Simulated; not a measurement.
All-electron atom: Og I in [Rn] 5f14 6d8 7s2 7p6 6f2 (a chosen configuration; the ground configuration is not known). All-electron calculation, scalar-relativistic Kohn-Sham, LDA (Slater exchange, Perdew-Wang correlation), spin-polarised, spherical densities, finite nucleus; open shells are filled with parallel spins first (spin-orbit coupling, left out, can overturn this in heavy ions); Fermi nuclear charge, rms radius 6.14 fm (estimated from 0.836 A^(1/3) + 0.57 fm). Program: a radial shooting solver on a logarithmic mesh with Libxc functionals.

Unscreened Slater integrals over Kohn-Sham orbitals (eV). They are taken over the spin-up orbitals.

| integral | value |
|---|---|
| F0(6f,6f) | 3.6466 |
| F2(6f,6f) | 1.3473 |
| F4(6f,6f) | 0.79886 |
| F6(6f,6f) | 0.56255 |
| F0(6f,7p) | 5.5484 |
| F2(6f,7p) | 2.1069 |
| G2(6f,7p) | 1.7194 |
| G4(6f,7p) | 1.1629 |
| F0(6f,7s) | 6.0120 |
| G3(6f,7s) | 1.3098 |
| F0(6f,6d) | 6.2724 |
| F2(6f,6d) | 1.6653 |
| F4(6f,6d) | 0.91026 |
| G1(6f,6d) | 1.4481 |
| G3(6f,6d) | 0.89136 |
| G5(6f,6d) | 0.63581 |
| F0(7p,7p) | 10.304 |
| F2(7p,7p) | 5.6688 |
| F0(7p,7s) | 11.687 |
| G1(7p,7s) | 5.7572 |
| F0(7p,6d) | 12.413 |
| F2(7p,6d) | 4.5447 |
| G1(7p,6d) | 1.6825 |
| G3(7p,6d) | 1.4710 |
| F0(7s,7s) | 14.304 |
| F0(7s,6d) | 16.034 |
| G2(7s,6d) | 5.1833 |
| F0(6d,6d) | 19.397 |
| F2(6d,6d) | 10.536 |
| F4(6d,6d) | 7.2134 |

Derived for the open shells (J is the average intra-shell exchange parameter used in DFT+U). 6d: Racah B = F2/49 - 5 F4/441 = 0.1332 eV, C = 35 F4/441 = 0.5725 eV, C/B = 4.30, F4/F2 = 0.685, J = (F2 + F4)/14 = 1.268 eV. 6f: F4/F2 = 0.593, F6/F2 = 0.418, J = (286 F2 + 195 F4 + 250 F6)/6435 = 0.1059 eV.

Cost: the run behind this needed 0.9 s of wall time on one thread of Arm Neoverse N1. The host was shared, so the time is rough.
